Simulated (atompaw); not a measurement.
plutonium: PAW (atompaw) pseudisation with PBE, scalar-relativistic reference atom.

atompaw 4.2.0.5 was run on this input:

```
Pu 94
GGA-PBE scalarrelativistic loggrid 2001 logderivrange -6 5 276
7 7 6 5 0 0
7 0 1
7 1 0
6 2 0
5 3 6
0 0 0
c
c
c
c
c
v
v
c
c
c
c
v
v
c
c
c
v
c
v
3
3.00 2.70 2.75 2.80
n
n
y
3.95
n
y
1.25
n
custom rrkj gramschmidtortho besselshape
bessel
2.35
3.00
2.55
3.00
3.00
3.00
1.70
3.00
PWSCFOUT
UPFDX 0.0125d0 UPFXMIN -7.d0 UPFZMESH 94.d0
END
```

Command:

```bash
atompaw < Pu.input > Pu.log
```

Output (summary file):

```
Completed calculations for Pu (AE)

 Exchange-correlation type: GGA, Perdew-Burke-Ernzerhof

 Radial integration grid is logarithmic
 r0 =   7.3908065E-05 h =   6.9473581E-03   n =      2001 rmax =   8.0000000E+01

 Scalar relativistic calculation

 AEatom converged in  45 iterations
   nz     =  94.00
   delta  =       4.887848576338E-16

 All Electron Orbital energies:
  n  l      occupancy      energy
  1  0      2.0000000E+00 -8.9974544E+03
  2  0      2.0000000E+00 -1.6964466E+03
  3  0      2.0000000E+00 -4.3153388E+02
  4  0      2.0000000E+00 -1.1159260E+02
  5  0      2.0000000E+00 -2.5243096E+01
  6  0      2.0000000E+00 -4.0586452E+00
  7  0      1.0000000E+00 -6.5610378E-01
  2  1      6.0000000E+00 -1.3972286E+03
  3  1      6.0000000E+00 -3.4897195E+02
  4  1      6.0000000E+00 -8.4668235E+01
  5  1      6.0000000E+00 -1.6838655E+01
  6  1      6.0000000E+00 -2.1016347E+00
  7  1      0.0000000E+00 -3.7249713E-01
  3  2      1.0000000E+01 -2.8006103E+02
  4  2      1.0000000E+01 -5.8498747E+01
  5  2      1.0000000E+01 -8.2383316E+00
  6  2      0.0000000E+00 -5.0010245E-01
  4  3      1.4000000E+01 -3.1057727E+01
  5  3      6.0000000E+00 -5.9618342E-01

 Total energy
   Total                    :   -59141.63694513274822

 ---
 Completed calculations for Pu (SC)

 Exchange-correlation type: GGA, Perdew-Burke-Ernzerhof

 Radial integration grid is logarithmic
 r0 =   7.3908065E-05 h =   6.9473581E-03   n =      2001 rmax =   8.0000000E+01

 Scalar relativistic calculation

 SCatom converged in   3 iterations
   nz     =  94.00
   delta  =       8.226397068457E-17

 Valence Electron Orbital energies:
  n  l      occupancy      energy
   6  0      2.0000000E+00 -4.0586453E+00
   7  0      1.0000000E+00 -6.5610378E-01
   6  1      6.0000000E+00 -2.1016347E+00
   7  1      0.0000000E+00 -3.7249713E-01
   6  2      0.0000000E+00 -5.0010245E-01
   5  3      6.0000000E+00 -5.9618342E-01

 Total energy
   Total                    :   -59141.63694513745577
   Valence                  :    -1099.04305420322453

 PAW parameters:
       lmax =            3
         rc =    3.0127401460094938
        irc =         1529
   rc_shape =    2.7145791888974058
    rc_vloc =    2.7525617908165287
    rc_core =    2.8105344652622199
   Vloc: truncated form - Vps(r)=A.sin(qr)/r for r<rc
   Projector type: RRKJ pseudization + Gram-Schmidt ortho.
   Bessel compensation charge shape zeroed at   2.7146E+00

 Number of basis functions     8
 No.   n  nodes  l      Energy         Cp coeff         Occ
  1    6    5    0   -0.4058645E+01  0.1000000E+01  0.2000000E+01
  2    7    6    0   -0.6561038E+00  0.7421209E+00  0.1000000E+01
  3    6    4    1   -0.2101635E+01  0.1000000E+01  0.6000000E+01
  4    7    5    1   -0.3724971E+00  0.4882225E+00  0.0000000E+00
  5    6    3    2   -0.5001024E+00  0.1000000E+01  0.0000000E+00
  6  999    4    2    0.3950000E+01  0.3928043E+01  0.0000000E+00
  7    5    1    3   -0.5961834E+00  0.1000000E+01  0.6000000E+01
  8  999    2    3    0.1250000E+01  0.8507598E+00  0.0000000E+00

 Eigenvalues of overlap operator (in the basis of projectors):
    1        1.43564143E-01
    2        2.74300159E-01
    3        7.35536515E-01
    4        1.46366254E+00
    5        6.24156814E+00
    6        1.11974580E+01
    7        1.62406881E+01
    8        2.77410145E+01

 Orbital leakage outside PAW augmentation regions
   orb  is_core?  %out_of_sphere
   1 0    T           0.00
   2 0    T           0.00
   3 0    T           0.00
   4 0    T           0.00
   5 0    T           0.00
   6 0    F           0.38
   7 0    F          72.38
   2 1    T           0.00
   3 1    T           0.00
   4 1    T          -0.00
   5 1    T           0.00
   6 1    F           3.72
   7 1    F          92.57
   3 2    T           0.00
   4 2    T          -0.00
   5 2    T           0.00
   6 2    F          44.95
   4 3    T           0.00
   5 3    F           3.77

 Summary of PAW energies
   Total valence energy     :  -1099.04193046909586
   Smooth energy            :     81.49361608411100
   One center               :  -1180.53554655320681
   Smooth kinetic           :     51.94838696082412
   Vloc energy              :     34.58047801803681
   Smooth exch-corr         :    -16.12637231898024
   One-center xc            :   -965.32266053572323
```

The run took about 18 s on one core of a shared server CPU.
